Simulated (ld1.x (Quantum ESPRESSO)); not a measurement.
# Plane-wave convergence, TM potential for Am

* Element: americium
* Generator: ld1.x (Quantum ESPRESSO) 7.5
* Type: norm-conserving Troullier–Martins (Kleinman–Bylander form)
* Functional: LDA (PZ)
* Relativity: non-relativistic
* Frozen core: [Xe] 4f14 5d10 6s2
* Valence charge: 15
* Reference configuration: 5f6.5 6p6 6d0.5 7s2 7p0
* Partial waves: 7s (bound): rc 3.10 bohr; 6p (bound): rc 2.90 bohr; 5f (bound): rc 0.95 bohr; 6d (bound): rc 3.65 bohr
* Local potential: the d channel
* Core correction: a·sin(br)/r model core inside 0.95 bohr

The pseudo-atom Hamiltonian at the reference potential is diagonalised in spherical Bessel functions j_l(qr) that vanish at 20 bohr, with q² up to the cutoff. All-electron valence levels (Ry): 7s -0.2594, 6p -1.6737, 7p -0.1065, 5f -0.8504, 6d -0.2464.

Question: How do the lowest levels (Ry) of each channel move with the cutoff, and are there ghosts?

Answer:

| cutoff (Ry) | s #1 | s #2 | s #3 | p #1 | p #2 | f #1 | d #1 | Σ f·Δε (mRy) |
| --- | --- | --- | --- | --- | --- | --- | --- | --- |
| 8 | -1.1710 | -0.2582 | 0.0034 | -1.6659 | -0.1093 | 0.0873 | -0.2368 | 6149.2 |
| 21 | -1.1859 | -0.2592 | 0.0032 | -1.6737 | -0.1123 | 0.0872 | -0.2463 | 6095.2 |
| 50 | -1.1863 | -0.2594 | 0.0031 | -1.6737 | -0.1123 | 0.0867 | -0.2464 | 6091.4 |
| 90 | -1.1863 | -0.2594 | 0.0031 | -1.6737 | -0.1123 | -0.5418 | -0.2464 | 2006.0 |
| 180 | -1.1863 | -0.2594 | 0.0031 | -1.6737 | -0.1123 | -0.8454 | -0.2464 | 33.1 |
| 350 | -1.1863 | -0.2594 | 0.0031 | -1.6737 | -0.1123 | -0.8504 | -0.2464 | 0.1 |
| 400 | -1.1863 | -0.2594 | 0.0031 | -1.6737 | -0.1123 | -0.8504 | -0.2464 | 0.0 |

Result: ghost state, extra bound levels that the all-electron valence spectrum of the same l lacks: s at -16.1 eV (a true bound ghost makes a file unfit for plane-wave use); 10 mRy is reached at 200 Ry and 1 mRy at 260 Ry.

Cost: the run behind this took 3.7 s of wall time on one thread (processor not recorded).
